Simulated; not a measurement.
# Counterpoise correction, worked out

The pair of H$_{2}$ (SMILES [H][H], atoms 1–2) and C$_{3}$H$_{3}$N (SMILES C=CC#N, atoms 3–9), both closed shells, in one local arrangement (a lower one may exist), relaxed at PBE0-D4/def2-TZVP:

H1  (-0.526, -1.685, -4.420)
H2  (-0.484, -1.401, -3.730)
C3  (0.221, 0.277, 2.199)
C4  (0.220, 0.896, 1.023)
C5  (-0.045, 0.220, -0.201)
N6  (-0.256, -0.307, -1.203)
H7  (0.017, -0.784, 2.282)
H8  (0.428, 0.825, 3.109)
H9  (0.425, 1.958, 0.941)
(Å)

Basis: def2-TZVPPD; cores frozen in the correlated methods.

MP2 total energies in eV:

| system | geometry | basis functions | energy |
| --- | --- | --- | --- |
| pair | pair | all | -4670.93640 |
| H$_{2}$ | as in the pair | all (partner as ghosts) | -31.69378 |
| C$_{3}$H$_{3}$N | as in the pair | all (partner as ghosts) | -4639.21692 |
| H$_{2}$ | as in the pair | its own | -31.69318 |
| C$_{3}$H$_{3}$N | as in the pair | its own | -4639.21188 |
| H$_{2}$ | free (PBE0-D4 minimum) | its own | -31.69370 |
| C$_{3}$H$_{3}$N | free (PBE0-D4 minimum) | its own | -4639.21242 |

Task: Work out the interaction energy with and without the counterpoise correction, the superposition error, and the binding energy from the relaxed fragments.

Result: Without correction: -4670.93640 − (-31.69318) − (-4639.21188) = -0.03134 eV.
With correction (each fragment in the whole basis): -4670.93640 − (-31.69378) − (-4639.21692) = -0.02570 eV = -0.59 kcal/mol.
The superposition error is the difference, 0.00564 eV, 18 % of the uncorrected value: each fragment borrows its partner's functions.
Deformation from the free shapes: 0.00052 eV for H$_{2}$ and 0.00054 eV for C$_{3}$H$_{3}$N.
Binding energy from relaxed fragments: -0.02570 + 0.00052 + 0.00054 = -0.02464 eV = -0.57 kcal/mol (electronic, without zero-point energy; negative means bound). For comparison, the corrected interaction energy by CCSD(T) at an estimated basis limit (MP2 extrapolated from triple and quadruple zeta, plus CCSD(T) − MP2 in triple zeta) is -0.027 eV.

No T1 diagnostic of these runs exceeds 0.014. The restricted Hartree–Fock reference is unstable towards an unrestricted one at one or more of these structures.

For scale, one of the runs: CCSD(T)/def2-TZVPPD, 233 basis functions, launched by `dft run in.yaml --threads 4 --pin off --events-out ev --progress --plain --max-ram 9574MiB`. The run took 18 s on 4 CPU threads of an Intel Xeon 6975P-C (shared host), with 4.7 GiB of host memory at its peak.
